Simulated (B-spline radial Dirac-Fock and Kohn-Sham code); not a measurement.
## Atomic SCF run for No

ΔSCF core binding energies without Breit or QED terms, calculated with a radial B-spline solver. Keys: rel is the Hamiltonian (dirac, or spin-free x2c and nr, where L3 and M5 stand for the whole 2p and 3d shells), method is hf or an exchange,correlation pair (spin-unpolarised, also for the hole states), nuc the nuclear model, radius_factor scales its radius, rmax is the box in bohr, h the logarithmic mesh step, order the B-spline order, points the quadrature points per cell, c_factor scales the speed of light, and damp, ndamp, maxit and tol steer the iteration. The run stops when the commutator error falls below 10·tol·max(1, Z/10), or the numerical noise floor, and the energy has settled to about 1e-8 Ha; the virial ratio is −V/T.

Input (task.json):

```json
{"items": [{"Z": 102, "q": 0, "cfg": [[1, 0, 2], [2, 0, 2], [2, 1, 6], [3, 0, 2], [3, 1, 6], [3, 2, 10], [4, 0, 2], [4, 1, 6], [4, 2, 10], [4, 3, 14], [5, 0, 2], [5, 1, 6], [5, 2, 10], [5, 3, 14], [6, 0, 2], [6, 1, 6], [7, 0, 2]], "A": 259, "rrms": 5.8989, "do": "settings", "holes": ["K", "L3", "M5"],
  "settings": [{"rel": "dirac", "method": "hf", "nuc": "fermi", "radius_factor": 1.0, "rmax": 45.0, "h": 0.3, "order": 8, "points": 10, "c_factor": 1.0, "maxit": 80, "damp": 0.5, "ndamp": 3, "tol": 1e-14}]}]}
```

Command: `python xray2_run.py task.json out`

Ground-state iterations:

```
iter   energy (Ha)        error
   1   -36736.28658964  5.56e+00
   2   -36652.64640104  1.15e+00
   3   -36727.62733262  7.99e-01
   4   -36740.04719372  1.82e-01
   5   -36657.14094236  1.12e+00
   6   -36740.63085711  7.35e-02
   7   -36740.64302431  7.14e-02
   8   -36740.67891718  6.29e-02
   9   -36740.79390942  1.10e-02
  10   -36740.79882052  1.85e-03
  11   -36740.79899721  4.72e-04
  12   -36740.79901356  7.38e-05
  13   -36740.79901406  1.04e-05
  14   -36740.79901407  5.60e-07
  15   -36740.79901407  8.67e-08
```

The ground state converged in 15 iterations, with total energy -36740.79901 Ha, virial ratio 1.76629 and highest orbital energy -5.70 eV. ΔSCF binding energies: K (1s) 150269.4 eV, L3 (2p3/2) 21937.0 eV, M5 (3d5/2) 4757.5 eV.

One setting is outside the advised range (tolerance below the noise), but here it does no visible harm: the result matches the run with default settings.
